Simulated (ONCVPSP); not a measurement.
# Scattering properties, ONCV potential for lawrencium

- Element: lawrencium (Lr)
- Generator: ONCVPSP 4.0.1
- Type: optimised norm-conserving Vanderbilt (ONCV)
- Functional: PBE
- Relativity: scalar-relativistic
- Frozen core: [Xe] 4f14 5d10 5f14
- Valence charge: 11
- Reference configuration: 6s2 6p6 6d1 7s2
- Partial waves: 6s+7s: rc 1.80 bohr, ncon 3, nbas 7, qcut 6.2 1/bohr, 2 projectors; 6p: rc 2.20 bohr, ncon 3, nbas 7, qcut 7.1 1/bohr, 2 projectors, debl 3.4 Ha; 6d: rc 3.20 bohr, ncon 4, nbas 9, qcut 5.8 1/bohr, 2 projectors, debl 1.7 Ha; f scattering state at 0.05 Ha: rc 3.20 bohr, ncon 4, nbas 7, qcut 3.1 1/bohr, 2 projectors, debl 2.6 Ha
- Local potential: polynomial inside 1.55 bohr (lpopt 5, dvloc0 0 Ha)
- Core correction: Teter function, fcfact 2, rcfact 1.4

The phase is arctan(r·R′/R) of the radial function R(r), unwrapped; energies in Ha, scanned from -4 to 5 Ha. A pole is an energy at which the radial function vanishes at the test radius. The pseudo phase is shifted by a multiple of π to meet the all-electron one at the reference energy, and phase errors are pseudo minus all-electron; the curves can meet again beyond the range given. Levels narrower than the energy grid can be missing from the lists of poles. n/a: not evaluated, since a narrow level or a reset projector energy made the automatic matching unsafe.

```csv
channel,radius (bohr),reference energy (Ha),"poles, all-electron","poles, pseudo",unbroken range about the reference energy with phases within 0.05 rad,phase error 1 Ha above the reference energy (rad)
s,1.83,-0.19,-2.16,"-2.16, 4.56",below 4.3,-0.002
p,2.24,-1.09,"-0.73, 4.67","-0.73, 4.62",the whole range,-0.000
d,3.24,-0.05,"0.24, 2.45","0.24, 2.45",below 3.6,-0.002
f,3.24,0.05,"1.51, 4.12","1.39, 3.79",n/a,n/a
```

Note: no bound ghost flagged; GHOST(+) flagged for s at 130.9 eV.

Phases in the d channel:

| E (Ha) | all-electron | pseudo |
| --- | --- | --- |
| -3.98 | 1.447 | 1.447 |
| -3.74 | 1.443 | 1.443 |
| -3.50 | 1.438 | 1.438 |
| -3.26 | 1.432 | 1.432 |
| -3.02 | 1.426 | 1.426 |
| -2.78 | 1.419 | 1.419 |
| -2.54 | 1.411 | 1.411 |
| -2.30 | 1.401 | 1.401 |
| -2.06 | 1.389 | 1.389 |
| -1.82 | 1.375 | 1.375 |
| -1.58 | 1.356 | 1.356 |
| -1.34 | 1.332 | 1.332 |
| -1.10 | 1.297 | 1.297 |
| -0.86 | 1.243 | 1.243 |
| -0.62 | 1.143 | 1.143 |
| -0.38 | 0.868 | 0.867 |
| -0.14 | -0.478 | -0.478 |
| 0.10 | -1.412 | -1.412 |
| 0.34 | -1.652 | -1.652 |
| 0.58 | -1.838 | -1.838 |
| 0.82 | -2.199 | -2.200 |
| 1.06 | -3.440 | -3.442 |
| 1.30 | -4.260 | -4.260 |
| 1.54 | -4.481 | -4.481 |
| 1.78 | -4.580 | -4.580 |
| 2.02 | -4.640 | -4.640 |
| 2.26 | -4.683 | -4.683 |
| 2.50 | -4.719 | -4.720 |
| 2.74 | -4.755 | -4.755 |
| 2.98 | -4.794 | -4.796 |
| 3.22 | -4.845 | -4.850 |
| 3.46 | -4.931 | -4.946 |
| 3.70 | -5.134 | -5.206 |
| 3.94 | -6.057 | -6.540 |
| 4.18 | -7.328 | -7.463 |
| 4.42 | -7.597 | -7.652 |
| 4.66 | -7.694 | -7.730 |
| 4.90 | -7.746 | -7.775 |

Timing: the ONCVPSP run behind this took 4.7 s of wall time on one thread (processor not recorded).
